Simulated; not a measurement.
Reaction (redistribution): `O[SiH](O)S[SiH](O)F` + `C[SiH](F)[SiH2]F` → `O[SiH](F)[SiH2]F` + `C[SiH](F)S[SiH](O)O`

Isolated molecules relaxed with PBE0-D4/def2-TZVP; ΔE leaves out vibrations. CCSD(T)/CBS adds triple-zeta CCSD(T) − MP2 to the extrapolated MP2 energy (def2 sets, frozen cores). DFT in def2-TZVPP. Each species was taken in one conformer, which may not be the lowest.

```tsv
level	ΔE (kJ/mol)
PBE-D4	2.8
r2SCAN-D4	3.1
SCS-MP2/def2-TZVPP	1.7
MP2/def2-QZVPP	2.4
```

**Question.** What does CCSD(T)/CBS give? (Best estimate.)

**Answer.** Computed: +2.8 kJ/mol. The listed levels differ from it by 0.0, 0.3, -1.1, -0.4 kJ/mol.

Largest T1 diagnostic among the species: 0.012.

CCSD(T)/CBS has its own doubt, a few kJ/mol and more with outer-core shells, so smaller differences from it don't rank the levels.

Wall-clock times of runs on species here: PBE0-D4/def2-TZVP vibrational analysis (2 runs), 76 s to 2.2 min each. They ran on 4 threads of Arm Neoverse V1 or Arm Neoverse V2. Shared hosts; development build.
